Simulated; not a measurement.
Results of a calculation; reference values are marked as such.
All-electron atom: Ac28+ in [Kr] 4d9.5 4f14 5s1 5p0.5 (fractional occupations, a model configuration). Level of theory: scalar-relativistic Kohn-Sham, PBE, spin-polarised, spherical densities, point nucleus; open shells are filled with parallel spins first (spin-orbit coupling, left out, can overturn this in heavy ions) (a radial shooting solver on a logarithmic mesh with Libxc functionals).

Radial electron density D(r) = 4 pi r^2 rho(r):

| r (bohr) | D(r) (e/bohr) | spin D(r) |
|---|---|---|
| 0.001088 | 20.98 | 0.0248 |
| 0.001237 | 24.81 | 0.0292 |
| 0.001417 | 29.52 | 0.0345 |
| 0.001611 | 34.61 | 0.0401 |
| 0.001831 | 40.39 | 0.0463 |
| 0.002097 | 47.30 | 0.0535 |
| 0.002384 | 54.54 | 0.0608 |
| 0.002709 | 62.43 | 0.0684 |
| 0.003104 | 71.45 | 0.0766 |
| 0.003528 | 80.36 | 0.0840 |
| 0.004009 | 89.45 | 0.0906 |
| 0.004593 | 98.97 | 0.0962 |
| 0.005221 | 107.4 | 0.0994 |
| 0.005981 | 115.3 | 0.1000 |
| 0.006798 | 121.2 | 0.0973 |
| 0.007726 | 125.3 | 0.0911 |
| 0.008852 | 127.1 | 0.0811 |
| 0.01006 | 126.5 | 0.0694 |
| 0.01143 | 123.9 | 0.0576 |
| 0.0131 | 119.6 | 0.0484 |
| 0.01489 | 115.3 | 0.0474 |
| 0.01692 | 112.2 | 0.0587 |
| 0.01939 | 112.0 | 0.0891 |
| 0.02204 | 116.1 | 0.137 |
| 0.02525 | 125.4 | 0.206 |
| 0.02869 | 138.1 | 0.280 |
| 0.03261 | 152.3 | 0.348 |
| 0.03736 | 165.3 | 0.397 |
| 0.04246 | 171.8 | 0.409 |
| 0.04826 | 170.5 | 0.392 |
| 0.05529 | 160.9 | 0.375 |
| 0.06284 | 148.1 | 0.409 |
| 0.072 | 137.1 | 0.549 |
| 0.08183 | 134.9 | 0.781 |
| 0.093 | 142.0 | 1.04 |
| 0.1066 | 155.0 | 1.17 |
| 0.1211 | 163.2 | 1.01 |
| 0.1376 | 159.6 | 0.589 |
| 0.1577 | 141.6 | 0.0926 |
| 0.1792 | 118.8 | -0.0204 |
| 0.2037 | 101.9 | 0.476 |
| 0.2334 | 97.93 | 1.51 |
| 0.2652 | 104.7 | 2.38 |
| 0.3039 | 111.3 | 2.59 |
| 0.3454 | 107.1 | 2.09 |
| 0.3925 | 90.48 | 1.55 |
| 0.4497 | 65.11 | 1.67 |
| 0.5111 | 41.90 | 2.52 |
| 0.5809 | 24.26 | 3.43 |
| 0.6656 | 12.45 | 3.64 |
| 0.7564 | 6.192 | 2.92 |
| 0.8597 | 2.802 | 1.80 |
| 0.985 | 1.024 | 0.802 |
| 1.119 | 0.3185 | 0.277 |
| 1.283 | 0.06816 | 0.0630 |
| 1.458 | 0.01139 | 0.0109 |
| 1.657 | 0.001308 | 0.00127 |

D(r) has 4 maxima, at r = 0.00914, 0.0442, 0.125, 0.311 bohr, and minima at 0.0183, 0.0793, 0.226 bohr, inside which lie 1.86, 10.92, 30.55 electrons.

Run time: the run behind this took 0.34 s on one thread (processor not recorded).
